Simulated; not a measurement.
Reactions of `[SiH3][GeH2][CH2]S`.

Program: an electronic-structure code. Geometries: PBE0-D4/def2-TZVP. ΔE: electronic, gas phase. CCSD(T)/CBS adds triple-zeta CCSD(T) − MP2 to the extrapolated MP2 energy (def2 sets, frozen cores). This one scheme is used for every species. DFT in def2-TZVPP. For Ge outer-core shells are correlated without core-valence functions, which leaves a few kJ/mol of doubt a bond. Scalar relativity is left out up to krypton. Each species was taken in one conformer, which may not be the lowest. Close contacts that the SMILES don't draw, and that count in the energies: S···Al 2.52 Å in `[CH3][Al]([CH3])[CH2]S`.

```
                                                                              reaction  PBE-D4 (eV)
`[SiH3][GeH2][CH2]S` + `[OH][Al]([OH])[F]` → `[OH][Al]([F])[O][SiH3]` + `S[CH2][GeH3]`        -0.66
         `[SiH3][GeH2][CH2]S` + `CCC(C)(C)C` → `CC(C)(C)C[SiH3]` + `[CH3][GeH2][CH2]S`         0.02
         `[SiH3][GeH2][CH2]S` + `[AlH2][SiH3]` → `[AlH2][SiH2][SiH3]` + `S[CH2][GeH3]`         0.04
             `[SiH3][GeH2][CH2]S` + `C=C(F)SC` → `[CH3][GeH2][CH2]S` + `C=C(F)S[SiH3]`        -0.60
 `[SiH3][GeH2][CH2]S` + `O=[CH][GeH2][Cl]` → `S[CH2][GeH2][Cl]` + `O=[CH][GeH2][SiH3]`        -0.09
               `[SiH3][GeH2][CH2]S` + `BO[SiH2]S` → `BO[SiH2]S[SiH3]` + `S[CH2][GeH3]`        -0.37
                   `[SiH3][GeH2][CH2]S` + `CCN[SiH3]` → `[SiH3][GeH2][SiH3]` + `CCNCS`         0.51
                                 `[SiH3][GeH2][CH2]S` + `BN` → `BNCS` + `[SiH3][GeH3]`         0.46
  `[SiH3][GeH2][CH2]S` + `[CH3][AlH][CH3]` → `[CH3][Al]([CH3])[CH2]S` + `[SiH3][GeH3]`        -0.43
     `[SiH3][GeH2][CH2]S` + `C=C[Si](N)(O)F` → `C=C[Si](N)(F)O[SiH3]` + `S[CH2][GeH3]`        -0.63
```

Task: Give the CCSD(T)/CBS values in the same order. (Best estimate.)

Result: The calculation gave: -0.91, -0.06, 0.08, -0.72, -0.09, -0.45, 0.71, 0.54, -0.35, -0.87 eV.

Largest T1 diagnostic: 0.015, for `O=[CH][GeH2][SiH3]`.

Wall-clock times of runs on species here (6 to 20 atoms): PBE-D4/def2-TZVPP single point (26 runs), 0.7 to 9.5 s each on 2 to 4 threads, plus one NVIDIA H100 GPU for 3 of the runs; PBE0-D4/def2-TZVP vibrational analysis (18 runs), 9 s to 5 min each on 2 to 4 threads. They ran on various AMD EPYC, Arm Neoverse and Intel Xeon processors (where recorded). Some hosts and some GPUs were shared, and the program was a development build.
